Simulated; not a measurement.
Og I, 118 electrons, occupied as [Rn] 5f14 6d9 7s2 7p6 6f1 (a chosen configuration; the ground configuration is not known).

All-electron calculation, Dirac Kohn-Sham, LDA (Slater exchange, Perdew-Zunger correlation), spin-unpolarised, spherical densities, finite nucleus; open shells fill j = l - 1/2 first; Fermi nuclear charge, rms radius 6.14 fm (estimated from 0.836 A^(1/3) + 0.57 fm). Program: a radial shooting solver on a logarithmic mesh with Libxc functionals.

Energy parts (eV):
total: -1491564.16
kinetic: 2278215.89
electron-nucleus: -4267407.34
Hartree: 518246.38
exchange-correlation: -20619.09

Orbitals (lengths in bohr, moments of r in powers of bohr; r(max) is where P^2 peaks):
\begin{tabular}{lrrrrr}
orbital & occ. & eigenvalue (eV) & r(max) & <r> & small-component weight \\ \hline
1s1/2 & 2 & -221405.3 & 0.004513 & 0.008833 & 2.36e-01 \\
2s1/2 & 2 & -46251.35 & 0.03108 & 0.03615 & 5.92e-02 \\
2p1/2 & 2 & -45380.66 & 0.01923 & 0.02739 & 6.05e-02 \\
2p3/2 & 4 & -30623.49 & 0.03247 & 0.04196 & 4.34e-02 \\
3s1/2 & 2 & -12568.69 & 0.09053 & 0.09683 & 2.08e-02 \\
3p1/2 & 2 & -12079.39 & 0.08146 & 0.08870 & 2.11e-02 \\
3p3/2 & 4 & -8477.638 & 0.1069 & 0.1147 & 1.60e-02 \\
3d3/2 & 4 & -7645.806 & 0.08035 & 0.09741 & 1.60e-02 \\
3d5/2 & 6 & -7076.245 & 0.08635 & 0.1042 & 1.50e-02 \\
4s1/2 & 2 & -3706.960 & 0.2011 & 0.2080 & 8.25e-03 \\
4p1/2 & 2 & -3452.750 & 0.1945 & 0.2025 & 8.24e-03 \\
4p3/2 & 4 & -2407.824 & 0.2406 & 0.2493 & 6.27e-03 \\
4d3/2 & 4 & -1998.203 & 0.2266 & 0.2401 & 6.04e-03 \\
4d5/2 & 6 & -1840.472 & 0.2379 & 0.2519 & 5.66e-03 \\
4f5/2 & 6 & -1305.031 & 0.1927 & 0.2307 & 5.30e-03 \\
4f7/2 & 8 & -1257.807 & 0.1975 & 0.2362 & 5.15e-03 \\
5s1/2 & 2 & -1033.251 & 0.3978 & 0.4075 & 3.24e-03 \\
5p1/2 & 2 & -913.8860 & 0.3986 & 0.4109 & 3.15e-03 \\
5p3/2 & 4 & -601.4669 & 0.4832 & 0.4999 & 2.34e-03 \\
5d3/2 & 4 & -424.1012 & 0.4949 & 0.5220 & 2.09e-03 \\
5d5/2 & 6 & -381.8536 & 0.5174 & 0.5469 & 1.93e-03 \\
5f5/2 & 6 & -168.8173 & 0.5417 & 0.6058 & 1.51e-03 \\
5f7/2 & 8 & -158.9931 & 0.5532 & 0.6199 & 1.45e-03 \\
6s1/2 & 2 & -230.0428 & 0.7703 & 0.8051 & 1.06e-03 \\
6p1/2 & 2 & -182.9087 & 0.7977 & 0.8433 & 9.70e-04 \\
6p3/2 & 4 & -107.7248 & 0.9812 & 1.050 & 6.50e-04 \\
6d3/2 & 4 & -49.7417 & 1.112 & 1.245 & 4.61e-04 \\
6d5/2 & 5 & -42.4984 & 1.173 & 1.322 & 4.11e-04 \\
6f5/2 & 1 & -0.4274 & 15.80 & 16.77 & 1.31e-06 \\
6f7/2 & 0 & -0.4263 & 15.83 & 16.84 & 1.20e-06 \\
7s1/2 & 2 & -35.9091 & 1.608 & 1.764 & 2.41e-04 \\
7p1/2 & 2 & -22.9042 & 1.771 & 1.999 & 1.85e-04 \\
7p3/2 & 4 & -12.0772 & 2.327 & 2.679 & 9.92e-05 \\
7d3/2 & 0 & -2.5203 & 3.618 & 4.637 & 3.01e-05 \\
7d5/2 & 0 & -2.1818 & 3.908 & 5.091 & 2.50e-05 \\
7f5/2 & 0 & -0.0206 & 28.84 & 28.29 & 1.50e-06 \\
7f7/2 & 0 & -0.0184 & 28.99 & 28.72 & 1.23e-06 \\
\end{tabular}

The highest occupied level is 6f5/2 at -0.427 eV. The configuration is held as typed, so some empty levels lie below it. The density falls to 0.001 e/bohr^3 at r = 4.53 bohr.

Cost: the run behind this took 0.28 s of wall time on one thread (processor not recorded).
